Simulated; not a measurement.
All-electron atom: Pb2+ in [Kr] 4d10 4f14 5s2 5p5 5d10 6s2 6p1 (not the ground configuration). Calculated with a radial shooting solver on a logarithmic mesh with Libxc functionals: scalar-relativistic Kohn-Sham, XLYP, spin-unpolarised, spherical densities, finite nucleus; Fermi nuclear charge, rms radius 5.5012 fm.

Normalised radial functions P(r) = r R(r), r in bohr:

r              4d       5s       6s
0.002586   0.0004   0.1752   0.0669
0.003561   0.0009   0.2041   0.0780
0.004904   0.0022   0.2269   0.0867
0.006753   0.0051   0.2346   0.0896
0.0093     0.0119   0.2136   0.0816
0.01281    0.0269   0.1483   0.0566
0.01764    0.0593   0.0277   0.0105
0.02429    0.1251  -0.1394  -0.0534
0.03345    0.2482  -0.3023  -0.1156
0.04606    0.4515  -0.3573  -0.1363
0.06343    0.7252  -0.1905  -0.0720
0.08735    0.9682   0.1887   0.0733
0.1213     0.9428   0.5038   0.1921
0.167      0.3908   0.3079   0.1127
0.23      -0.6256  -0.3712  -0.1486
0.3167    -1.5232  -0.7387  -0.2723
0.4361    -1.6528  -0.1102   0.0008
0.6006    -1.0726   0.9445   0.3781
0.8271    -0.4189   1.3007   0.3066
1.139     -0.0908   0.8310  -0.2469
1.569     -0.0095   0.2821  -0.7382
2.16      -0.0004   0.0484  -0.7684
2.975     0.0000   0.0036  -0.4567
4.097     0.0000   0.0001  -0.1560
5.642     0.0000   0.0000  -0.0270
7.77      0.0000   0.0000  -0.0018
10.7       0.0000   0.0000  0.0000
14.73      0.0000   0.0000  0.0000

4d: eigenvalue -427.92 eV, 1 radial node at r = 0.191 bohr, <r> = 0.431 bohr, 90 % of the charge inside 0.641 bohr. 5s: eigenvalue -168.64 eV, 4 radial nodes at r = 0.0187, 0.0755, 0.195, 0.451 bohr, <r> = 0.849 bohr, 90 % of the charge inside 1.21 bohr. 6s: eigenvalue -30.174 eV, 5 radial nodes at r = 0.0187, 0.0753, 0.194, 0.436, 1.00 bohr, <r> = 2.11 bohr, 90 % of the charge inside 3.03 bohr.

Time and hardware: the calculation behind this took 0.18 s (wall time) on one thread (processor not recorded).
